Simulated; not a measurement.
A geometry optimisation was started from the structure below. [Ge(OH)3]+, start shape: T-shaped.

```xyz
7

Ge    -0.5694     0.0000    -0.1256
O     -0.5694     0.0000     1.6624
H     -1.4485     0.0000     2.0724
O     -0.5694     0.0000    -1.9136
H      0.3097     0.0000    -2.3235
O      1.2186     0.0000    -0.1256
H      1.6285     0.0000     0.7535
```
Charge +1, spin multiplicity 1.

**Question.** Where does a relaxation with PBE0/def2-TZVP, restricted take it?

**Answer.** After 7 energy evaluations the energy has fallen by 204.2 kJ/mol and the intended bonds are there, in a shape that is trigonal planar. The end point (C3h): minimum.

Final distances Ge1–O2 1.694 Å, Ge1–O4 1.694 Å, Ge1–O6 1.694 Å; angles at Ge1 120, 120, 120°.

Bonds are judged by distance (1.2 times the sum of covalent radii, 1.32 for bridging hydrogen, 1.5 where pieces are held stiffly; atoms across a flat four-ring of two O, N, S or halogen bridges, and doubly bridged s-block atoms, are not joined).
